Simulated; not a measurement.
Results of a calculation; reference values are marked as such.
Trend from Tl3+ to U3+: ionisation energy by Delta-SCF between NIST ground configurations, and size. Code: a radial shooting solver on a logarithmic mesh with Libxc functionals. Model: Dirac Kohn-Sham, PBE, spin-unpolarised, spherical densities, point nucleus; open shells are shared between the two j in proportion to 2j + 1.

species       configuration  IE (eV)  NIST (eV)       kind  outermost  <r> outermost (bohr)  r at 0.001 e/bohr^3 (bohr)
Tl3+         [Xe] 4f14 5d10   51.776      51.14       exp.      5d5/2                  1.36                        3.21
Pb3+     [Xe] 4f14 5d10 6s1   42.693     42.333       exp.      6s1/2                  2.10                        3.39
Bi3+                   [Hg]   45.392       45.4       exp.      6s1/2                  2.02                        3.46
Po3+               [Hg] 6p1   34.883         36     theory      6p3/2                  2.43                        3.68
At3+               [Hg] 6p2   37.425     39.650  semi-emp.      6p3/2                  2.32                        3.77
Rn3+               [Hg] 6p3   39.928         37     theory      6p3/2                  2.22                        3.78
Fr3+               [Hg] 6p4   42.397         39     theory      6p3/2                  2.14                        3.77
Ra3+               [Hg] 6p5   44.844         41     theory      6p3/2                  2.06                        3.74
Ac3+                   [Rn]   47.277         45  semi-emp.      6p3/2                  1.98                        3.70
Th3+               [Rn] 5f1   29.032      28.65       exp.      6p3/2                  1.93                        3.68
Pa3+               [Rn] 5f2   30.774       30.9  semi-emp.      6p3/2                  1.89                        3.65
U3+                [Rn] 5f3   32.390         37       exp.      6p3/2                  1.85                        3.62

Reference values: NIST Atomic Spectra Database (exp. = measured, semi-emp. = semi-empirical, theory = theoretical value adopted there). Spin polarisation and multiplet splitting are left out, so open shells lie too high by an amount that depends on their filling. Sharing an open shell by 2j + 1 raises it above the true ground level by a part of the spin-orbit splitting, which enters the differences from NIST.

Beside tabulated values, note that spin-unpolarised runs miss the spin-polarisation part of the exchange energy of open shells.

Timing: 24 timed runs behind this took 0.22 to 0.29 s of wall time each (median 0.25 s), on one thread (processor not recorded).
